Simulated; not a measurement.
Species: a nucleus of charge 92.6 with 92 electrons. Configuration: [Rn] 5f4 6d1 7s1. Calculated with a radial shooting solver on a logarithmic mesh with Libxc functionals: scalar-relativistic Kohn-Sham, PBE, spin-polarised, spherical densities, finite nucleus; open shells are filled with parallel spins first (spin-orbit coupling, left out, can overturn this in heavy ions); Fermi nuclear charge, rms radius 5.7436 fm.

Normalised radial functions P(r) = r R(r), r in bohr:

```
   r/bohr * 6p up, o 7s up, + 5f down (the largest magnitude, 0.88, reaches the edge; | marks zero, & curves that meet)
 0.001933                             &o
 0.002662                             &o
 0.003666                             +&
 0.005049                             +&
 0.006898                             +&
 0.009499                             +o*
  0.01308                             &  *
  0.01801                             &   *
  0.02481                            o+    *
  0.03416                           o +    *
  0.04667                           o |+ *
  0.06427                            *o +
  0.08851                       *     | o +
   0.1219                       *     |  o   +
   0.1679                            o*          +
   0.2293                         o   |       *    +
   0.3158                           o |      *  +
   0.4349                       *     +   o
   0.5989               &             |    o
   0.8248     +                   *o  |
    1.127   +                o        |               *
    1.552       +                 o   |                          *
    2.137              +              |        o           *
    2.943                     +       |         *      o
    4.053                         +   |  *             o
    5.537                           + *         o
    7.625                             &  o
     10.5                             &o
```

6p up: eigenvalue -26.675 eV, 4 radial nodes at r = 0.0590, 0.168, 0.386, 0.876 bohr, <r> = 1.81 bohr, 90 % of the charge inside 2.62 bohr. 7s up: eigenvalue -7.321 eV, 6 radial nodes at r = 0.0152, 0.0626, 0.161, 0.352, 0.749, 1.73 bohr, <r> = 3.85 bohr, 90 % of the charge inside 5.57 bohr. 5f down (empty): eigenvalue -4.249 eV, 1 radial node at r = 0.432 bohr, <r> = 1.50 bohr, 90 % of the charge inside 2.49 bohr.

Cost: the run behind this took 0.48 s on one thread (processor not recorded).
